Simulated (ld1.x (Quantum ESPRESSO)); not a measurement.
Lr: one change to an ultrasoft potential, before and after

Lr (Z = 103), ultrasoft, made with ld1.x (Quantum ESPRESSO) 7.5 (PBE, scalar-relativistic). Core [Rn], reference 5f14 6d0 7s2 7p0 (charge +1). Waves: 7s (bound): rcut 2.90, rcutus 3.20 bohr; 7s channel at -0.45 Ry: rcut 2.90, rcutus 3.20 bohr; 7p (bound, empty): rcut 2.55, rcutus 3.35 bohr; 7p channel at 4.45 Ry: rcut 2.55, rcutus 3.35 bohr; 6d (bound, empty): rcut 2.85, rcutus 3.00 bohr; 6d channel at 1.65 Ry: rcut 2.85, rcutus 3.00 bohr; 5f (bound): rcut 1.25, rcutus 1.55 bohr; 5f channel at -1.1 Ry: rcut 1.25, rcutus 1.55 bohr. Local part: all-electron potential smoothed inside 2.20 bohr (lloc = -2). Core correction: none. Augmentation charge: PSQ, inside the norm-conserving radii.

Change: waves 7s (bound): rcut 2.90, rcutus 3.52 bohr; 7s channel at -0.45 Ry: rcut 2.90, rcutus 3.52 bohr.

Cutoffs: the cutoffs (Ry, on a coarse ladder) from which the occupation-weighted sum of valence levels, in a spherical-Bessel basis at the reference potential, stays within 10 and 1 mRy of its value at 400 Ry; they do not see the model core or the augmentation charge, which bear on the density cutoff. Errors are all-electron minus pseudo energies relative to the spin-unpolarised reference configuration.

How do hardness, ghosts and transferability respond?

The potential gets neither clearly harder nor softer (80 Ry and 140 Ry → 80 Ry and 140 Ry); of the 7 tests that both files solve, the error grows in 3 and shrinks in 1 by more than 15 % and 0.3 meV (median size 42.4 → 44.4 meV); neither file shows a bound ghost.

```tsv
quantity	base	changed
cutoff, loose	80 Ry	80 Ry
cutoff, tight	140 Ry	140 Ry
bound ghosts	none	none
error for 5f14 6d0 7s2 7p1, meV [ΔE -3.86 eV]	+13	+13
error for 5f14 6d0 7s1 7p0, meV [ΔE 14.82 eV]	+42	+44
error for 5f14 6d0 7s0 7p0, meV [ΔE 36.72 eV]	+320	+327
error for 5f14 6d0.5 7s1.5 7p1, meV [ΔE -2.04 eV]	-4.5	-6.5
error for 5f13 6d1 7s2 7p0, meV [ΔE 13.71 eV]	-26	+108
error for 5f13 6d1 7s2 7p1, meV [ΔE 9.60 eV]	+106	+218
error for 5f13 6d0 7s2 7p1, meV [ΔE 17.43 eV]	-321	-42
lowest overlap eigenvalue by channel	s 0.33, p 0.08, d 0.87, f 1.00	s 0.29, p 0.08, d 0.87, f 1.00
```

Timing: of two timed runs behind this, the shorter took 2.8 s of wall time and the longer 4.2 s, on one thread (processor not recorded).
